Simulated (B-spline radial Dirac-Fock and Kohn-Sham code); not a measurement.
**Magnetic form factor of the 4f shell of Fm⁴⁵⁺**

System: fermium as Fm⁴⁵⁺, [Kr] 4d10 4f9.

Input file task.json (cfg lists n, l and occupation; rrms is the nuclear radius in fm):

```json
{"items": [{
  "Z": 100,
  "q": 45,
  "cfg": [[1, 0, 2], [2, 0, 2], [2, 1, 6], [3, 0, 2], [3, 1, 6], [3, 2, 10], [4, 0, 2], [4, 1, 6], [4, 2, 10], [4, 3, 9]],
  "A": 257,
  "rrms": 5.8852,
  "do": ["scatter"],
  "s": [0.0, 0.05, 0.1, 0.15, 0.2, 0.25, 0.3, 0.35, 0.4, 0.45, 0.5, 0.6, 0.7, 0.8, 0.9, 1.0, 1.1, 1.2, 1.4, 1.6, 1.8, 2.0, 2.5, 3.0, 3.5, 4.0, 5.0, 6.0],
  "pz": [0, 0.1, 0.2, 0.3, 0.4, 0.5, 0.6, 0.8, 1.0, 1.2, 1.4, 1.6, 1.8, 2.0, 2.5, 3.0, 4.0, 5.0, 7.0, 10.0, 15.0, 20.0, 30.0, 40.0, 60.0, 100.0],
  "hv_scatter": [1000, 2000, 5000, 50000, 100000, 200000, 500000, 1000000]
}]}
```

Command: `python xray_run.py task.json out`

Model: configuration-average Dirac-Fock orbitals. Program: a radial finite-basis atomic code. ⟨j_K⟩ is the integral of the 4f radial density with the spherical Bessel function j_K(4πsr), s = sin θ/λ.

Hund's rules give S = 5/2, L = 5, J = 15/2 for 4f9, so g = 1.333, and the dipole approximation is F = ⟨j0⟩ + C₂⟨j2⟩ with C₂ = (2 − g)/g = 0.500.

```
s (Å⁻¹)    ⟨j0⟩    ⟨j2⟩    ⟨j4⟩    ⟨j6⟩  F (dipole)
      0  1.0000  0.0000  0.0000  0.0000      1.0000
   0.05  0.9984  0.0007  0.0000  0.0000      0.9987
    0.1  0.9935  0.0026  0.0000  0.0000      0.9948
   0.15  0.9854  0.0058  0.0000  0.0000      0.9883
    0.2  0.9742  0.0103  0.0000  0.0000      0.9794
   0.25  0.9600  0.0159  0.0001  0.0000      0.9680
    0.3  0.9429  0.0226  0.0002  0.0000      0.9542
   0.35  0.9231  0.0303  0.0004  0.0000      0.9382
    0.4  0.9007  0.0389  0.0006  0.0000      0.9201
   0.45  0.8760  0.0483  0.0010  0.0000      0.9001
    0.5  0.8491  0.0584  0.0015  0.0000      0.8782
    0.6  0.7897  0.0801  0.0029  0.0001      0.8298
    0.7  0.7247  0.1030  0.0051  0.0002      0.7762
    0.8  0.6558  0.1261  0.0082  0.0003      0.7188
    0.9  0.5851  0.1483  0.0123  0.0006      0.6593
      1  0.5143  0.1690  0.0173  0.0011      0.5988
    1.1  0.4451  0.1872  0.0234  0.0018      0.5387
    1.2  0.3788  0.2026  0.0303  0.0028      0.4801
    1.4  0.2590  0.2235  0.0462  0.0058      0.3708
    1.6  0.1605  0.2306  0.0635  0.0103      0.2758
```

Radial moments of the shell: ⟨r²⟩ = 0.08850, ⟨r⁴⟩ = 0.01256, ⟨r⁶⟩ = 0.002622 in powers of bohr.

Values without a named source are computed, but for edge energies of neutral atoms, which are taken from tables.
